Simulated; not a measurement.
Starting geometry of a relaxation: [AlH3]+ (intended: bonds Al1–H2, Al1–H3, Al1–H4), every atom displaced at random, sigma 0.20 A.

```xyz
4

Al     0.0460    -0.3055    -0.0548
H      0.8216    -0.4966     1.0031
H     -0.4388     1.5913     0.0830
H     -0.4288    -0.7892    -1.0313
```
Charge +1, spin multiplicity 2.

Question: Where does a relaxation with Hartree-Fock/cc-pVDZ, unrestricted take it?

Answer: After 7 energy evaluations the energy has fallen by 57.4 kcal/mol and it ends as a complex of AlH2 + H (closest contact Al1···H3 2.3 Å, total charge +1). The end point (C2v): minimum.

Final geometry:
```xyz
4

Al     0.1428    -0.4876    -0.0245
H      0.9886    -0.4312     1.2691
H     -0.4975     1.6993     0.0849
H     -0.6338    -0.7805    -1.3296
```

A start displaced by only sigma 0.10 Å does not keep the three intended Al–H bonds either: it ends as the same kind of AlH2 + H complex, at the same energy. At the end point <S²> = 0.75. Which piece holds the charge and spin is not read from the run. Bonds are judged by distance (1.2 times the sum of covalent radii, 1.32 for bridging hydrogen, 1.5 where pieces are held stiffly; atoms across a flat four-ring of two O, N, S or halogen bridges, and doubly bridged s-block atoms, are not joined).
